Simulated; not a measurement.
Reactions of CH5NO2W (`[CH3][W]([NH2])(=[O])=[O]`).

Isolated molecules relaxed with PBE0-D4/def2-TZVP; ΔE leaves out vibrations. CCSD(T)/CBS is the MP2 limit (def2-TZVPP, def2-QZVPP) plus CCSD(T) − MP2 in def2-TZVPP, frozen cores. This one scheme is used for every species. Functionals use def2-TZVPP. def2 core potentials past Kr. For W outer-core shells are correlated without core-valence functions, which leaves a few kJ/mol of doubt a bond. One conformer a species, not always the lowest.

| reaction | RPA@PBE/def2-TZVPP (kJ/mol) | PBE0-D4 (kJ/mol) | CCSD(T)/CBS(def2) (kJ/mol) |
| --- | --- | --- | --- |
| `[CH3][W]([NH2])(=[O])=[O]` + H–F → `[CH3][W](=[O])(=[O])[F]` + NH₃ | -44 | -47 | -41 |
| `[CH3][W]([NH2])(=[O])=[O]` + H₂O → `[CH3][W](=[O])(=[O])[OH]` + NH₃ | -22 | -23 | -20 |
| `[CH3][W]([NH2])(=[O])=[O]` + CH₄ → `[CH3][W]([CH3])(=[O])=[O]` + NH₃ | 104 | 104 | 105 |
| `[CH3][W]([NH2])(=[O])=[O]` + NH₃ → `[NH2][W]([NH2])(=[O])=[O]` + CH₄ | -73 | -77 | -73 |
| `[CH3][W]([NH2])(=[O])=[O]` + HCl → `[NH2][W](=[O])(=[O])[Cl]` + CH₄ | -131 | -140 | -136 |
| `[CH3][W]([NH2])(=[O])=[O]` + H–F → `[NH2][W](=[O])(=[O])[F]` + CH₄ | -130 | -135 | -126 |
| `[CH3][W]([NH2])(=[O])=[O]` + HCl → `[CH3][W](=[O])(=[O])[Cl]` + NH₃ | -42 | -49 | -48 |

Largest T1 diagnostic: 0.023, for `[CH3][W]([CH3])(=[O])=[O]`.

Wall-clock times of runs on species here (2 to 11 atoms): CCSD(T)/def2-QZVPP single point (5 runs), 0.75 to 10 s each on 2 threads; PBE0-D4/def2-TZVP vibrational analysis (13 runs), 0.8 s to 3.2 min each on 2 to 4 threads. They ran on various AMD EPYC, Arm Neoverse and Intel Xeon processors (where recorded). Some hosts were shared, so the times are rough. The program was a development build.
